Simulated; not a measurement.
Isolated molecules relaxed with PBE0-D4/def2-TZVP; ΔE leaves out vibrations. CCSD(T)/CBS is the MP2 limit (def2-TZVPP, def2-QZVPP) plus CCSD(T) − MP2 in def2-TZVPP, frozen cores. This one scheme is used for every species. DFT in def2-TZVPP. One conformer a species, not always the lowest.

Reaction (cleavage of the Si–B bond): `CB[SiH2][SiH2]Cl` + `N[SiH3]` → `[SiH3]N[SiH2][SiH2]Cl` + `BC`

Is it downhill or uphill in electronic energy at CCSD(T)/CBS, and by how much? (Estimate.)

The calculation gave: Downhill: ΔE = -57.7 kJ/mol.

What do these levels give: PBE0, HF/def2-TZVPP, MP2/def2-TZVPP, CCSD/def2-TZVPP, MP2/CBS(def2), CCSD/CBS(def2)? (An estimate is asked.)

Computed: PBE0 -42.2, HF/def2-TZVPP -72.0, MP2/def2-TZVPP -63.3, CCSD/def2-TZVPP -58.6, MP2/CBS(def2) -64.5, CCSD/CBS(def2) -59.8 kJ/mol.

Largest T1 diagnostic among the species: 0.012.

In def2-TZVPP, CCSD(T) changes the Hartree–Fock value by +15.5 kJ/mol (the triples alone add +2.1 kJ/mol) and MP2 changes it by +8.7 kJ/mol. From PBE to PBE0 (25 % exact exchange), in def2-TZVPP and without D4, ΔE moves by −8.2 kJ/mol. The D4 term adds −6.9 kJ/mol with B3LYP and −3.7 kJ/mol with PBE0; it sums over pairs of atoms, weighted by their polarisabilities, and B3LYP, whose exchange is more repulsive, gets the larger term.

B3LYP here is the variant with VWN-RPA as its local correlation; programs differ in this.

Wall times of runs on species here (7 to 13 atoms): PBE0-D4/def2-TZVPP single point (4 runs), 0.6 to 10 s each; PBE0-D4/def2-TZVP vibrational analysis (3 runs), 15 s to 4 min each; PBE0-D4/def2-TZVP relaxation (4 runs), 4 s to 1.7 min each; CCSD(T)/def2-TZVPP single point (4 runs), 3.6 s to 10 min each. They ran on 2 to 4 threads of various Arm Neoverse and Intel Xeon processors (where recorded). Some hosts were shared, and the program was a development build.
